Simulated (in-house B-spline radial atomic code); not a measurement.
Atomic self-consistent-field run: Rn16+. Method: scalar-relativistic (X2C) BP86, spin-polarised, spherical fractional occupations, Fermi nucleus of rms radius 5.6915 fm. Calculated with a B-spline radial code for spherical atoms.

Command:
```bash
python run_scf.py task.json out
```
Settings (nuclear radius in fm, mass in u):
```
Z                86
configuration    [Xe] 4f14 5d2
hamiltonian      x2c
method           b88,p86
spin_polarised   True
nucleus          fermi
rms_radius       5.6915
atomic_mass      222.01758
speed_of_light   137.035999084
```

Output (hartree, bohr):
```
 radial grid: 63 intervals, B-splines of order 8, outer radius 8.6826 bohr

 iter        energy (Eh)    residual
    1      -23410.390871    2.22e+00
    2      -23451.283858    1.92e+00
    3      -23480.398859    3.33e-01
    4      -23481.539073    9.26e-02
    5      -23481.579998    3.19e-02
    6      -23481.588756    1.44e-02
    7      -23481.590664    1.03e-04
    8      -23481.590664    8.88e-06
    9      -23481.590664    2.16e-07

 total energy                    -23481.59066
 kinetic                           27871.4395
 electron-nucleus                 -59049.2188
 Hartree                            8116.7717
 exchange-correlation               -420.5831

 orbital      occ     eigenvalue          <r>       <r^2>       <1/r>       r_max
 1s up      1.000     -3620.2220    0.0141436 0.000285813     123.889    0.008084
 1s down    1.000     -3620.2220    0.0141435 0.000285813     123.889    0.008084
 2s up      1.000      -668.9478    0.0622992  0.00466714     29.3765     0.05321
 2s down    1.000      -668.9323    0.0622987  0.00466709     29.3768     0.05321
 2p up      3.000      -572.6957    0.0572421  0.00402852     22.6517     0.04412
 2p down    3.000      -572.6829    0.0572415  0.00402844     22.6519     0.04412
 3s up      1.000      -173.0221     0.162483   0.0303591     10.4645      0.1509
 3s down    1.000      -173.0159      0.16248   0.0303578     10.4646      0.1509
 3p up      3.000      -145.6391     0.164824   0.0316294     8.70512      0.1514
 3p down    3.000      -145.6322     0.164821   0.0316277     8.70518      0.1514
 3d up      5.000      -117.8418     0.150401   0.0264652     7.96668      0.1237
 3d down    5.000      -117.8304     0.150402   0.0264652     7.96654      0.1237
 4s up      1.000       -50.0973     0.355909    0.143103     4.39274      0.3377
 4s down    1.000       -50.0830      0.35592    0.143104     4.39212      0.3377
 4p up      3.000       -41.0442     0.379249    0.163493     3.75423      0.3565
 4p down    3.000       -41.0304     0.379218    0.163448     3.75404      0.3565
 4d up      5.000       -30.6659     0.396724    0.181308     3.34322      0.3617
 4d down    5.000       -30.6495     0.396589    0.181147     3.34379      0.3617
 5s up      1.000       -18.4212      0.74009    0.610178     1.93824      0.7086
 5s down    1.000       -18.3351     0.738518    0.607797     1.94493      0.7072
 5p up      3.000       -15.5383     0.811742    0.735484     1.68025      0.7749
 5p down    3.000       -15.4390     0.810372    0.733367     1.68505      0.7733
 4f up      7.000       -19.5634     0.401365    0.189615     2.98069      0.3191
 4f down    7.000       -19.5443     0.400863     0.18903     2.98299      0.3191
 5d up      2.000       -12.0674     0.916268    0.941869     1.44471       0.867

 Slater integrals (Eh)
   F0(5p up,5p up)               1.104496
   F2(5p up,5p up)               0.599751
   F0(5p up,5p down)             1.105422
   F2(5p up,5p down)             0.599898
   F0(5p up,5d up)               1.034038
   F2(5p up,5d up)               0.548423
   G1(5p up,5d up)               0.683900
   G3(5p up,5d up)               0.435444
   F0(5p down,5p down)           1.106351
   F2(5p down,5p down)           0.600053
   F0(5p down,5d up)             1.034734
   F2(5p down,5d up)             0.548202
   F0(5d up,5d up)               0.978600
   F2(5d up,5d up)               0.525376
   F4(5d up,5d up)               0.362186
```

Cost of the run: 0.36 s on 1 thread of Arm Neoverse V1, on a shared host.

One-electron X2C: radii and densities carry no picture-change correction, so inner-shell <1/r> comes out high (for 1s by about 2 % at Z = 33, 5 % at 54, 10 % at 75, 30 % at 118) and <r> low.
